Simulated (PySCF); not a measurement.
Members of one series of related molecules.

All values: CAM-B3LYP/def2-SVPD (PySCF) at PBE0-D3(BJ)/def2-SVP geometries, gas phase, one conformer each. Core orbitals are frozen in the response; Δα² is half the sum of the squared differences of the principal polarisabilities. The calculation is non-relativistic, for germanium too.

Question: Rank by dipole moment, highest first.
A. `[BH2:1][GeH2:2][NH:3][SiH3:4]` with H–B1–Ge2–N3 168° and -14°, B1–Ge2–N3–Si4 -160°
B. `[SiH3:1][NH:2][GeH2:3][c:4]1[cH:5][cH:6][n:7][cH:8][cH:9]1` with Si1–N2–Ge3–C4 71°, N2–Ge3–C4–C5 -83°
C. `[CH3:1][C:2](=[S:3])[GeH2:4][NH:5][SiH3:6]` with C1–C2–Ge4–N5 8°, C2–Ge4–N5–Si6 -78°

Answer: C (2.31 D), B (2.05 D), A (1.46 D).

Question: Rank by mean static polarisability, lowest first.
A. `C/N=[CH]\[GeH2][NH][SiH3]`
B. `[BH2][GeH2][NH][SiH3]`
C. `[SiH3][NH][GeH2][c]1ccncc1`
D. `C[C](=S)[GeH2][NH][SiH3]`
E. `C=C[CH2][GeH2][NH][SiH3]`

Answer: B (12.21 Å³), A (14.67 Å³), E (15.32 Å³), D (16.56 Å³), C (18.67 Å³).

Question: Rank by HOMO–LUMO gap, lowest first.
A. `[SiH3][NH][GeH2][BH2]`
B. `[SiH3][NH][GeH2][c]1ccncc1`
C. `C[C](=S)[GeH2][NH][SiH3]`
D. `C=C[CH2][GeH2][NH][SiH3]`

Answer: C (6.33 eV), A (7.03 eV), B (8.37 eV), D (9.14 eV).

All values together:

```
                    SMILES      formula  μ (D)  HOMO (eV)  LUMO (eV)  α (Å³)  Δα (Å³)  electrons  α per electron (Å³)  ΔSCF removal energy (eV)
 C/N=[CH]\[GeH2][NH][SiH3]  C2H10GeN2Si   1.91      -8.07       0.26   14.67     5.96         82                0.179                      8.78
[SiH3][NH][GeH2][c]1ccncc1  C5H10GeN2Si   2.05      -8.58      -0.21   18.67     6.50        100                0.187                      9.17
  C=C[CH2][GeH2][NH][SiH3]   C3H11GeNSi   1.39      -8.31       0.83   15.32     3.72         82                0.187                      8.93
     [BH2][GeH2][NH][SiH3]     BGeH8NSi   1.46      -8.44      -1.41   12.21     3.90         66                0.185                      9.11
  C[C](=S)[GeH2][NH][SiH3]   C2H9GeNSSi   2.31      -7.61      -1.27   16.56     7.22         90                0.184                      8.33
```

Conformers: `[CH3:1]/[N:2]=[CH:3]\[GeH2:4][NH:5][SiH3:6]` with N2–C3–Ge4–N5 -179°, C3–Ge4–N5–Si6 67°; `[SiH3:1][NH:2][GeH2:3][c:4]1[cH:5][cH:6][n:7][cH:8][cH:9]1` with Si1–N2–Ge3–C4 71°, N2–Ge3–C4–C5 -83°; `[CH2:1]=[CH:2][CH2:3][GeH2:4][NH:5][SiH3:6]` with C1–C2–C3–Ge4 99°, C2–C3–Ge4–N5 -54°, C3–Ge4–N5–Si6 -150°; `[BH2:1][GeH2:2][NH:3][SiH3:4]` with H–B1–Ge2–N3 168° and -14°, B1–Ge2–N3–Si4 -160°; `[CH3:1][C:2](=[S:3])[GeH2:4][NH:5][SiH3:6]` with C1–C2–Ge4–N5 8°, C2–Ge4–N5–Si6 -78°.

Q: By how much does the ΔSCF value exceed −ε(HOMO) over the species that have both?

A: By 0.59 to 0.72 eV, 0.66 eV on average, over 5 species.

Cost: 5 timed runs behind this (TDDFT CAM-B3LYP/def2-SVPD; inputs of 12 to 19 atoms) took 2.2 to 30 min of wall time each (median 7.5 min), on one thread of Intel Xeon at 2.5 GHz or Intel Xeon at 2.7 GHz. The hosts were shared with other jobs, which can slow a run.
